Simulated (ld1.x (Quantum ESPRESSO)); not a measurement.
# Debugging a pseudopotential input (tantalum, ld1.x (Quantum ESPRESSO) 7.5)

Command:

```bash
ld1.x < Ta.in > Ta.out
```

Input:

```
&input
   title='Ta', zed=73., rel=1, dft='PBESOL', iswitch=3,
   config='[Xe] 4f14 5d3 6s1 6p1',
   nld=4, rlderiv=5.00, eminld=-4.0, emaxld=5.0, deld=0.02
 /
 &inputp
   pseudotype=3, lpaw=.true., tm=.true., lloc=-1, rcloc=1.00,
   nlcc=.true., new_core_ps=.true., rcore=0.80,
   which_augfun='PSQ', rmatch_augfun_nc=.true.,
   file_pseudopw='Ta.UPF', file_wfcaegen='ae.wfc', file_wfcncgen='nc.wfc', file_beta='beta', file_chi='chi', file_wfcusgen='us.wfc'
 /
8
6S  1  0   1.00   0.00  2.30  2.90  0.0
6S  1  0   0.00   1.10  2.30  2.90  0.0
6P  2  1   1.00   0.30  3.30  4.60  0.0
6P  2  1   0.00   0.75  3.30  4.60  0.0
5D  3  2   3.00   0.00  2.10  2.85  0.0
5D  3  2   0.00   0.50  2.10  2.85  0.0
4F  4  3  14.00   0.00  1.00  1.20  0.0
4F  4  3   0.00  -0.60  1.00  1.20  0.0
 &test
   configts(1)='4f14 5d3 6s1 6p1'
 /
```

This is an input that runs to its end, with one change: an energy typed for the occupied state 6P. The unchanged file is no sound one. The ghost test of this file was not conclusive. Its overlap operator is not positive definite in a basis up to 400 Ry (lowest eigenvalue s -0.37, p -0.58, d -1.74), so the file is unfit for use: the generalised eigenproblem breaks down once the basis is large enough, and its test numbers describe a broken file.

Q: How does the run end?

A: The program refuses the input: "ld1_readin: unbound states must be empty".

```
Program LD1 v.7.5

 %%%%%%%%%%%%%%%%%%%%%%%%%%%%%%%%%%%%%%%%%%%%%%%%%%%%%%%%%%%%%%%%%%%%%%%%%%%%%%
     Error in routine ld1_readin (1):
     unbound states must be empty
 %%%%%%%%%%%%%%%%%%%%%%%%%%%%%%%%%%%%%%%%%%%%%%%%%%%%%%%%%%%%%%%%%%%%%%%%%%%%%%

     stopping ...
```
